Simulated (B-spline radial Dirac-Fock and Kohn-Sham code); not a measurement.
Model: relativistic Hartree-Fock (Dirac-Fock) wave functions, averaged over the configuration. Program: a B-spline atomic structure program.

Q: This computed X-ray form factor belongs to an atom or ion in its tabulated ground configuration. Which?

```csv
sin θ/λ (Å⁻¹),f₀
0.09,17.988
0.13,17.974
0.15,17.965
0.22,17.926
0.46,17.678
0.55,17.543
0.66,17.347
0.94,16.715
1.95,13.409
```

A: U⁷⁴⁺, with 18 electrons in [Ne] 3s2 3p6. f₀ tends to the number of electrons as s goes to zero, which the first rows give only roughly, and the rate of fall reflects the nuclear charge, 92.
